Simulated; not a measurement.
# CH8NSi2+: structure from calculated spectroscopic constants

These gas-phase data were calculated for one isomer of CH8NSi2+ at B3LYP-D3(BJ)/def2-SVP (harmonic, unscaled wavenumbers; equilibrium rotational constants with average atomic masses):

```
rotational constants            : 6.073, 2.585, 1.876 GHz
all wavenumbers above 1500 cm⁻¹ : 3617, 3526, 3147, 3109, 3025, 2281, 2274, 2248, 1543
```

Candidates:

(1) `C1[SiH2][NH2+][SiH2]1`, a singlet
(2) `C/[SiH]=[NH+]/[SiH3]`, a singlet
(3) `C[Si](=[NH2+])[SiH3]`, a singlet

Q: Which candidate do the data belong to?

A: Candidate (3). 2 modes lie between 3250 and 3800 cm⁻¹, one for each N–H bond, while (2) has 1. 3 modes lie between 2000 and 2380 cm⁻¹, one for each Si–H bond, while (1) has 4.

The same quantities for all candidates:

```
     rotational constants (GHz)                           wavenumbers above 1500 cm⁻¹  E above the lowest, B3LYP-D3(BJ)/def2-SVP (kcal/mol)
(1)         7.128, 3.854, 2.753  3505, 3446, 3141, 3081, 2322, 2320, 2295, 2292, 1561                                                   0.0
(2)          20.3, 1.699, 1.614        3511, 3152, 3107, 3024, 2327, 2299, 2296, 2273                                                  11.8
(3)         6.073, 2.585, 1.876  3617, 3526, 3147, 3109, 3025, 2281, 2274, 2248, 1543                                                  15.9
```

Harmonic stretches to hydrogen usually lie a few per cent above observed fundamentals. Each candidate is one conformer. Programs: an electronic-structure code.

Time and hardware: 6 timed runs behind this (inputs of 12 atoms) needed 12 s to 2.1 min of wall time each (median 83 s), on 2 threads of Arm Neoverse V1. Launch command: `dft run input.yaml --threads 2 --pin off --max-ram 4350MiB --events-out events.jsonl --progress --plain --runs-dir runs`. The hosts were shared, so the times are rough. The program was a development build.
